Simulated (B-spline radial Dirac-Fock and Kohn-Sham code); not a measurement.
## Ac: scattering cross sections and density moments

System: neutral actinium, [Rn] 6d1 7s1 7p1 (an excited configuration).

Model: relativistic Hartree-Fock (Dirac-Fock) wave functions, averaged over the configuration. Program: a radial finite-basis atomic code.

- Sum of ⟨r⟩: 60.24 bohr
- Sum of ⟨r²⟩: 136.5 bohr²
- Sum of ⟨1/r⟩: 741.40 per bohr
- Langevin diamagnetic susceptibility: -108 × 10⁻⁶ cm³/mol
- Lamb shielding (α²/3)Σ⟨1/r⟩: 13160 ppm

Coherent scattering is the Thomson cross section weighted by f₀², without anomalous dispersion; incoherent scattering is Klein-Nishina weighted by S. The Lamb formula is the non-relativistic shielding expression. Electron correlation is left out.

| hν (keV) | coherent (b) | incoherent (b) | incoherent per electron (b) |
| --- | --- | --- | --- |
| 1 | 4980 | 1.810 | 0.0203 |
| 5 | 3259 | 10.02 | 0.113 |
| 8.0478 | 2414 | 14.55 | 0.163 |
| 10 | 2026 | 16.99 | 0.191 |
| 20 | 980.4 | 25.48 | 0.286 |
| 50 | 278.6 | 34.88 | 0.392 |
| 200 | 27.11 | 33.28 | 0.374 |
| 1000 | 1.320 | 18.58 | 0.209 |

Incoherent scattering overtakes coherent scattering between 50 and 200 keV.

Values without a named source are computed, but for edge energies of neutral atoms, which are taken from tables.
